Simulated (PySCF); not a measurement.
Computed properties of Ga(H)2(F)(NH3) (FGaH5N), SMILES N.[F][GaH2] (of its parts, which are bonded in the computed structure), neutral, multiplicity 1

Ga(H)2(F)(NH3) (FGaH₅N), SMILES N.[F][GaH2] (of its parts, which are bonded in the computed structure), neutral, multiplicity 1. Coordinates come from a PBE0-D3(BJ)/def2-SVP optimisation. The values are those of a single conformer. All values are computed for the isolated molecule unless a solvent is named; none is compared with measurement here.

**Structure.** The optimised structure has Cs symmetry. All 18 harmonic modes at PBE0-D3(BJ)/def2-SVP (PySCF) are real, so it is a minimum.

**Vibrations.** The strongest infrared lines (harmonic, unscaled, degenerate partners summed) lie at 1963 cm⁻¹ (317 km/mol, H 98 %), 710 cm⁻¹ (217 km/mol, H 95 %), 1166 cm⁻¹ (186 km/mol, H 83 %, N 17 %). The softest mode is at 142 cm⁻¹ and the zero-point energy is 34.3 kcal/mol.

**Electronic structure.** HF/def2-TZVPD (PySCF) places the frontier levels at -11.10 and 1.35 eV, a gap of 12.45 eV, and gives a dipole moment of 5.36 D and a mean polarisability of 38.7 bohr³.

**Excitations.** TDDFT-PBE0/def2-SVPD (PySCF) has S1 at 6.42 eV (193 nm, f = 0.012, weak); the most intense of the 10 singlets computed lies at 8.30 eV (f = 0.33). T1 (TDA) is at 6.17 eV. No vertical singlet excitation falls in the visible range (under 3.1 eV).

**NMR.** GIAO shifts at PBE0/pcSseg-1 (PySCF) (non-relativistic, atoms alike by connectivity averaged): ¹H from 2.4 to 4.9 ppm against TMS; ¹⁹F at -207.1 ppm against CFCl3.
